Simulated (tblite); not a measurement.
C7H10F (doublet state).
Geometry (GFN2-xTB, Å), atoms numbered from 1 in this order:
```xyz
18
C7H10F angstrom
C      2.0329    1.3000   -0.4793
C      0.8167    0.4585   -0.3066
C     -0.4384    0.7790   -0.5916
C     -1.4128   -0.3223   -0.2244
C     -2.1493    0.1033    0.9832
F     -3.3182    0.7552    0.8106
C     -0.4834   -1.5268    0.0440
C      0.9180   -0.9344    0.2549
H      2.7229    0.8287   -1.1791
H      2.5513    1.4082    0.4735
H      1.7725    2.2865   -0.8538
H     -0.7894    1.7212   -0.9742
H     -2.1316   -0.5164   -1.0246
H     -1.6661    0.3552    1.9124
H     -0.4851   -2.1810   -0.8269
H     -0.8208   -2.1032    0.9033
H      1.1811   -0.8880    1.3150
H      1.6909   -1.5176   -0.2480
```

Computed values, GFN2-xTB/tblite, gas phase, harmonic and unscaled. This tight-binding method is rough: wavenumbers can miss measured ones by several per cent, in bad cases by 10 to 20. One conformer, not necessarily the lowest. Open shells enter through the occupations alone, without spin polarisation, and single modes of such species can be off by tens of per cent.

Harmonic wavenumbers (cm⁻¹): 49.8, 77.0, 126.1, 145.8, 230.2, 313.1, 339.7, 390.3, 443.4, 521.4, 583.3, 727.5, 791.2, 830.1, 901.1, 944.4, 967.3, 991.9, 1016.5, 1034.5, 1088.5, 1090.1, 1137.2, 1147.3, 1177.0, 1198.4, 1211.9, 1225.4, 1245.3, 1296.0, 1323.2, 1335.2, 1399.7, 1468.9, 1474.3, 1478.9, 1487.8, 1707.9, 2947.6, 2951.9, 2984.2, 2995.6, 3002.8, 3010.6, 3017.7, 3047.5, 3097.1, 3124.3.

A = 3938, B = 1282, C = 1066 MHz; mass 113.077 u (most abundant isotopes); point group C1, symmetry number 1; spin multiplicity 2.

**Question.** Zero-point energy?

**Answer.** Half the sum of the wavenumbers: 32548 cm⁻¹ = 389.36 kJ/mol.

**Question.** Entropy at 500 K, 1 bar (ideal gas, RRHO, classical rotation)?

**Answer.** Translation 178.57, rotation 125.62, vibration 172.94, spin (R ln 2) 5.76: S = 482.9 J/(mol K).

**Question.** And Cp and H(500 K) − H(0)?

**Answer.** Cp = 215.33 J/(mol K), of which vibrations give 182.07 (their classical limit is 48 R = 399.1); H(500 K) − H(0) = 61.63 kJ/mol without the zero-point energy, 45.00 from vibrations.

**Question.** What must be added to the electronic energy to get the Gibbs energy at 500 K and 1 bar?

**Answer.** ZPE + [H(500 K) − H(0)] − T·S = 389.36 + 61.63 − 241.44 = 209.55 kJ/mol.

**Question.** How do the functions run with temperature in this model?

**Answer.** 
```json
{"T (K)": "50", "S (J/(mol K))": "244.4", "Cp (J/(mol K))": "51.9", "H − H(0) (kJ/mol)": "2.03", "G − H(0) (kJ/mol)": "-10.19", "ln q(vib)": "0.43"}
{"T (K)": "100", "S (J/(mol K))": "286.1", "Cp (J/(mol K))": "69.9", "H − H(0) (kJ/mol)": "5.10", "G − H(0) (kJ/mol)": "-23.52", "ln q(vib)": "1.44"}
{"T (K)": "298.15", "S (J/(mol K))": "392.1", "Cp (J/(mol K))": "139.5", "H − H(0) (kJ/mol)": "25.53", "G − H(0) (kJ/mol)": "-91.38", "ln q(vib)": "5.65"}
{"T (K)": "373.15", "S (J/(mol K))": "426.7", "Cp (J/(mol K))": "169.6", "H − H(0) (kJ/mol)": "37.12", "G − H(0) (kJ/mol)": "-122.09", "ln q(vib)": "7.24"}
{"T (K)": "750", "S (J/(mol K))": "583.4", "Cp (J/(mol K))": "279.6", "H − H(0) (kJ/mol)": "124.12", "G − H(0) (kJ/mol)": "-313.40", "ln q(vib)": "15.36"}
{"T (K)": "1000", "S (J/(mol K))": "669.9", "Cp (J/(mol K))": "321.1", "H − H(0) (kJ/mol)": "199.55", "G − H(0) (kJ/mol)": "-470.32", "ln q(vib)": "20.52"}
```

q(vib) and H(0) count from the zero-point level.

**Question.** Which modes carry the vibrational entropy at 500 K?

**Answer.** 49.8 cm⁻¹: 24.47; 77.0 cm⁻¹: 20.86; 126.1 cm⁻¹: 16.79; 145.8 cm⁻¹: 15.60; 230.2 cm⁻¹: 11.89; 313.1 cm⁻¹: 9.46 J/(mol K); the other 42 give 73.87 together.

**Question.** Blend soft modes into free rotors: weight 1/[1 + (100 cm⁻¹/ν̃)⁴] for the oscillator and the rest for a rotor with moment μB/(μ + B), μ = h/(8π²ν), B = 10⁻⁴⁴ kg m². What vibrational entropy results?

**Answer.** 160.06 J/(mol K) in place of 172.94, which changes −T·S at 500 K by +6.44 kJ/mol.

Hindered rotation and anharmonicity are outside this model. Other conformers, if any are populated, would add a mixing term that is left out. The structure is chiral; the term R ln 2 for an equal mix with its mirror image is left out.

The GFN2-xTB harmonic vibrations run behind this (18 atoms in its input) needed 0.57 s on one thread of Arm Neoverse V1. The host was shared, so the time is rough.
